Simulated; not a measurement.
Input:

```yaml
accuracy: low
crystal:
  lattice:
    - [6.7, 0.0, 0.0]
    - [-3.35, 5.80237, 0.0]
    - [0.0, 0.0, 14.15]
  atoms:
    - { symbol: Nb, position: [0.0, 0.0, 0.1819788] }
    - { symbol: S, position: [0.3333333, 0.1666667, 0.2932862] }
    - { symbol: S, position: [0.3333333, 0.1666667, 0.0706714] }
    - { symbol: Nb, position: [0.0, 0.5, 0.1819788] }
    - { symbol: S, position: [0.3333333, 0.6666667, 0.2932862] }
    - { symbol: S, position: [0.3333333, 0.6666667, 0.0706714] }
    - { symbol: Nb, position: [0.5, 0.0, 0.1819788] }
    - { symbol: S, position: [0.8333333, 0.1666667, 0.2932862] }
    - { symbol: S, position: [0.8333333, 0.1666667, 0.0706714] }
    - { symbol: Nb, position: [0.5, 0.5, 0.1819788] }
    - { symbol: S, position: [0.8333333, 0.6666667, 0.2932862] }
    - { symbol: S, position: [0.8333333, 0.6666667, 0.0706714] }
    - { symbol: C, position: [0.5029514, 0.502918, 0.3561837] }
    - { symbol: H, position: [0.6326651, 0.4941211, 0.3985866] }
    - { symbol: H, position: [0.3732377, 0.5117148, 0.3985866] }
basis:
  ecutwfc: 420.0
kpoints:
  mp_grid: { grid: [2, 2, 1] }
hamiltonian:
  xc: pbe
scf:
  occupations: { method: fermi_dirac, width: 0.05 }
  lower_state_search: "off"
relax:
  f_tol: 0.08
  max_steps: 25
  adjacent_minimum: "off"
output:
  write_density: true
  write_potential: true
  elf: true
  volumetric_format: npy
```

Run as:

```bash
$ dft run input.yaml --threads 1 --pin off --max-ram 3072MiB --backend cpu --events-out ev --progress --plain --runs-dir out
```

Hardware: 1 thread of Arm Neoverse V2, with other jobs on the host.

Problem. Roughly how long does this run take, and how much memory?

Solution. 89 s, with a peak of 0.7 GiB, for 10 ionic steps.
